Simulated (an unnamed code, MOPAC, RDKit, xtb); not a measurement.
Noncovalent pair: HF (SMILES F) (first 2 atoms) with C3H6O (SMILES CC(C)=O); geometry from B3LYP-D3(BJ)/def2-TZVP.
(charge 0, multiplicity 1):
```xyz
12

F      0.5477    -0.2664     0.3699
H     -0.0277    -0.2993     1.1296
C      1.3221     0.0352     3.5542
C     -0.1622    -0.2076     3.5815
C     -0.8264    -0.2789     4.9288
O     -0.8164    -0.3404     2.5616
H      1.5133     1.0649     3.8705
H      1.8285    -0.6143     4.2708
H      1.7240    -0.1113     2.5548
H     -1.9077    -0.2961     4.8191
H     -0.4988    -1.1887     5.4398
H     -0.5201     0.5624     5.5539
```

Counterpoise-corrected where a basis set is named; no monomer relaxation. RDKit's UFF carries no charges.

The state that AM1 reach isn't checked.

Run with the unnamed code with Gaussian orbitals; MOPAC for AM1 (differences of heats of formation); RDKit for the force fields; xtb for the GFN methods. Each number belongs to the level named beside it.

Task: One of these levels gives 147.10 kcal/mol for the interaction energy. Which?
A) UFF
B) PBE/def2-TZVPPD
C) GFN-FF
D) AM1

Result: A, UFF. The others give -9.70 (GFN-FF), 2.85 (AM1), -11.68 (PBE/def2-TZVPPD)
